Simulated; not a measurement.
Results of a calculation; reference values are marked as such.
Dispersion coefficients C6 (hartree bohr^6) between ground-configuration atoms and ions, from the Casimir-Polder integral (3/pi) of alpha_A(iw) alpha_B(iw). Code: a radial shooting solver on a logarithmic mesh with Libxc functionals. Model: scalar-relativistic Kohn-Sham, LB94 model potential, spin-polarised, spherical densities, finite nucleus; open shells are filled with parallel spins first (spin-orbit coupling, left out, can overturn this in heavy ions); Fermi nuclear charge, rms radius of each element as measured or else 0.836 A^(1/3) + 0.57 fm. Response by self-consistent Sternheimer equations with the Hartree and adiabatic LDA kernel, the relativistic mass of each level held fixed and spin-orbit coupling left out. For heavy and open-shell atoms this level of theory can miss by tens of per cent.

C6,No+,Cr,La,Hs2+,Ar+,Fm+,V+
No+,259.7,,,,,,
Cr,297.9,366.6,,,,,
La,739.7,940.0,2454,,,,
Hs2+,190.0,202.8,485.4,148.8,,,
Ar+,86.12,90.58,214.7,68.69,32.07,,
Fm+,276.5,318.7,793.3,201.4,91.25,294.5,
V+,106.8,118.9,291.1,80.52,36.89,113.5,44.53

Static polarisabilities (bohr^3): No+ ([Rn] 5f14 7s1) 33.02, Cr ([Ar] 3d5 4s1) 50.72, La ([Xe] 5d1 6s2) 151.0, Hs2+ ([Rn] 5f14 6d5 7s1) 17.11, Ar+ ([Ne] 3s2 3p5) 7.074, Fm+ ([Rn] 5f12 7s1) 35.93, V+ ([Ar] 3d4) 11.97. The combination rule 2 Ca Cb / ((alpha_b/alpha_a) Ca + (alpha_a/alpha_b) Cb) gives 81.12 for Ar+-No+, against 86.12 from the integral.

Run times: 7 timed runs behind this needed 0.57 to 2.7 s of wall time each (median 1.8 s), on one thread (processor not recorded).
